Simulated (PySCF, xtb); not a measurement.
methoxy(methylsulfanyl)methane (C3H8OS), SMILES COCSC. Other conformers were not sampled.

Harmonic wavenumbers (cm⁻¹) from GFN2-xTB run with xtb at its own minimum, in rising order: 25, 125, 153, 177, 223, 321, 447, 684, 739, 904, 948, 958, 977, 1113, 1132, 1146, 1248, 1268, 1320, 1401, 1427, 1449, 1452, 1462, 1479, 2840, 2918, 2947, 2969, 3017, 3020, 3039, 3067.

Q: What does PBE-D3(BJ)/def2-SVP run with PySCF 2.14.0 give at its own minimum? (The exact figures need the calculation; the answer reports its results.)

A: 77, 137, 147, 235, 266, 328, 446, 659, 710, 865, 929, 944, 980, 1116, 1131, 1168, 1249, 1271, 1292, 1384, 1390, 1398, 1405, 1410, 1436, 2891, 2898, 2968, 2972, 3056, 3067, 3073, 3086. Paired by order, the mean absolute difference is 26 cm⁻¹ and the zero-point energies are 66.3 and 66.3 kcal/mol.
